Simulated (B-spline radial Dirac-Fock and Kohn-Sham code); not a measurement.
## Magnetic form factor of the 4d shell of Bh⁶⁷⁺

System: bohrium as Bh⁶⁷⁺, configuration [Kr] 4d4 (predicted ground configuration).

Calculated with a radial atomic solver, using configuration-average Dirac-Fock orbitals. ⟨j_K⟩ is the integral of the 4d radial density with the spherical Bessel function j_K(4πsr), s = sin θ/λ.

```
s (Å⁻¹)    ⟨j0⟩    ⟨j2⟩    ⟨j4⟩
      0  1.0000  0.0000  0.0000
   0.08  0.9966  0.0013  0.0000
    0.1  0.9948  0.0021  0.0000
   0.12  0.9925  0.0030  0.0000
   0.16  0.9867  0.0053  0.0000
   0.19  0.9812  0.0075  0.0000
   0.24  0.9702  0.0119  0.0000
    0.3  0.9538  0.0183  0.0001
   0.37  0.9304  0.0275  0.0003
   0.46  0.8942  0.0414  0.0006
   0.57  0.8417  0.0613  0.0015
   0.71  0.7641  0.0897  0.0034
   0.88  0.6587  0.1261  0.0074
    1.1  0.5147  0.1709  0.0162
   1.37  0.3456  0.2131  0.0327
```

Radial moments of the shell: ⟨r²⟩ = 0.07116, ⟨r⁴⟩ = 0.007382, ⟨r⁶⟩ = 0.0009960 in powers of bohr.
